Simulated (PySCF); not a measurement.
# In(NHMe2)H3, C₂H₁₀InN: shieldings with and without spin–orbit coupling

Cartesian coordinates in Å; atom numbers follow the order of the lines, from 1:
```xyz
14

In    0.148    0.293   -2.031
N     0.172    0.310    0.358
C     0.950   -0.809    0.876
C    -1.186    0.358    0.888
H     0.649    1.182    0.586
H     1.972   -0.767    0.476
H     0.495   -1.753    0.541
H     0.993   -0.814    1.980
H    -1.204    0.391    1.992
H    -1.708    1.240    0.492
H    -1.735   -0.536    0.558
H     1.880    0.314   -2.250
H    -0.748    1.776   -2.240
H    -0.696   -1.228   -2.183
```

Level of theory for the GIAO shieldings: PBE0/pcSseg-1 (x2c-TZVPall-2c with s functions decontracted on In), isolated molecule, finite nuclei, structure from PBE0-D3(BJ)/def2-SVP (PySCF integrals, density fitting).

Equivalent atoms are averaged.

Isotropic shieldings, spin-free X2C:
```csv
atoms,σ (ppm)
In1,2901
N2,226.5
C3/C4,144.3
H5,30.39
H6/H7/H8/H9/H10/H11,28.81
H12/H13/H14,26.36
```

Problem. What does spin–orbit coupling add to each value?

Solution. 
```
              atoms  place against the nearest atom past Zn  spin change  σ, full (ppm)
                In1                                  itself         +793           3694
                 N2                                  bonded         +5.1          231.6
              C3/C4                            2 bonds away         +0.3          144.6
                 H5                            2 bonds away         0.00          30.39
H6/H7/H8/H9/H10/H11                            3 bonds away        -0.04          28.77
        H12/H13/H14                                  bonded        -2.13          24.22
```

Spin change: spin–orbit X2C less spin-free X2C; at a heavy nucleus it also holds the spin-dependent field terms, which shield all compounds of the element alike (a few ppm at F already). Among H and C the largest spin change is at H12/H13/H14 (bonded): deshielded by 2.13 ppm, so its chemical shift rises against a spin-free estimate.

Problem. How much does spin–orbit coupling lower the total energy, and what happens to the HOMO–LUMO gap?

Solution. With screened-nuclear spin–orbit coupling the energy falls by 19.7 eV, nearly all of it in the cores of the heavy atoms; the gap goes from 7.28 to 7.23 eV.

Timing: of two timed runs behind this (inputs of 14 atoms), the shorter took 45 s of wall time and the longer 2.2 min, on one thread of Arm Neoverse V1. The hosts were shared with other jobs.
